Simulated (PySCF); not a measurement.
# Dipole response of Am⁺ (americium, charge +1)

[Rn] 5f7 7s1, high-spin 9S determinant. All numbers are calculated (PySCF 2.14, scalar relativity by spin-free X2C-1e, in ANO-RCC-VTZP (9s8p6d4f2g1h, 120 functions)). Coupled (time-dependent) response in atomic units; α is the mean over directions. The basis has no added diffuse functions, which lowers α and C₆.

| method | mean α (bohr³) | C₆ (like pair) | S(−4) |
| --- | --- | --- | --- |
| UHF | 87.83 | 870.5 | 5467 |

S(−4) is the Cauchy moment in α(ω) = α(0) + S(−4) ω² + …

α(iu) at UHF:

```
u (hartree)  α(iu) (bohr³)
          0          87.83
     0.0500          76.25
      0.100          55.84
      0.200          29.90
      0.300          19.27
      0.500          11.57
      0.750          8.062
       1.00          6.235
       1.50          4.184
       2.00          3.032
       3.00          1.813
       5.00         0.8661
```

For an ion, C₆ is the dispersion term alone; charge-induced terms of lower order in 1/R come first.

Spin-orbit coupling, which splits the p, d and f shells strongly at this Z, is absent.
